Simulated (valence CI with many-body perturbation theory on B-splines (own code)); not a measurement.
Values are calculated unless marked as measured or tabulated.
**Level structure of Mc49+**

Level of theory: relativistic CI+MBPT: six valence electrons over a frozen Dirac-Fock core [Kr] 4d10 4f14, a basis of 9 s, 9 p, 8 d, 6 f, 3 g, 1 h functions for each j, with the one-electron correlation potential Σ1, the two-electron term Σ2, the three-electron term Σ3, Breit, model QED; selected CI, second order for the rest, scaled by the run's own slope (own B-spline code, finite nucleus).

The last digits are not significant, and no measured levels were compared; by estimate large intervals hold to a few tenths of a per cent, small ones and those within an open d or f shell to about a per cent. The list stops below the first excitations out of the core. The start configuration was taken from a lighter ion of the sequence.

Levels 1 to 14 of 14, with energies above the lowest level, (5s^2 5p1/2^2 5p3/2^2) J=2. "Leading %" is the weight of the configuration and term that name the level; weights of strongly mixed levels are sums over their largest components and can fall short, so below about 35 % the name and the second component can differ from the true leading terms, or belong to a minority configuration. In the jj column 3d3/2^4 stands for four electrons in 3d with j = 3/2.

```csv
No.,Configuration,Term,J,E (cm⁻¹),Leading %,Second component,Leading jj
1,5s2 5p4,3P,2,0,67,32 % 5s2 5p4 1D,5s^2 5p1/2^2 5p3/2^2 (100 %)
2,5s2 5p4,1S,0,65986,65,34 % 5s2 5p4 3P,5s^2 5p1/2^2 5p3/2^2 (100 %)
3,5s2 5p3 5d,3D°,2,1438200,33,20 % 5s2 5p3 5d 3F°,5s^2 5p1/2^2 5p3/2 5d3/2 (99 %)
4,5s2 5p3 5d,3P°,0,1457800,65,24 % 5s2 5p3 5d 5D°,5s^2 5p1/2^2 5p3/2 5d3/2 (100 %)
5,5s2 5p3 5d,3D°,1,1466900,35,28 % 5s2 5p3 5d 3P°,5s^2 5p1/2^2 5p3/2 5d3/2 (99 %)
6,5s2 5p3 5d,3F°,3,1468900,28,22 % 5s2 5p3 5d 3G°,5s^2 5p1/2^2 5p3/2 5d3/2 (99 %)
7,5s2 5p3 5d,3F°,4,1863200,52,24 % 5s2 5p3 5d 5D°,5s^2 5p1/2^2 5p3/2 5d5/2 (100 %)
8,5s2 5p3 5d,3D°,2,1899500,34,22 % 5s2 5p3 5d 3P°,5s^2 5p1/2^2 5p3/2 5d5/2 (99 %)
9,5s2 5p3 5d,3D°,3,1972300,46,16 % 5s2 5p3 5d 1F°,5s^2 5p1/2^2 5p3/2 5d5/2 (98 %)
10,5s2 5p3 5d,3D°,1,1999700,33,28 % 5s2 5p3 5d 3P°,5s^2 5p1/2^2 5p3/2 5d5/2 (99 %)
11,5s2 5p4,3P,1,2564700,99,,5s^2 5p1/2 5p3/2^3 (99 %)
12,5s2 5p4,1D,2,2593000,67,32 % 5s2 5p4 3P,5s^2 5p1/2 5p3/2^3 (99 %)
13,5s2 5p2 5d2,3F,2,2899900,41,21 % 5s2 5p2 5d2 5G,5s^2 5p1/2^2 5d3/2^2 (99 %)
14,5s2 5p2 5d2,3P,0,2965600,59,25 % 5s2 5p2 5d2 5D,5s^2 5p1/2^2 5d3/2^2 (99 %)
```

The ionisation energy to 5s2 5p3 2P°_3/2 of the next ion comes out as 2150.7 eV. All 14 levels together are meant to be complete up to 3172500 cm⁻¹.

The run behind this took 9.2 min of wall time on one thread of Intel Xeon at 2.3 GHz. The host was shared, so the time is rough.
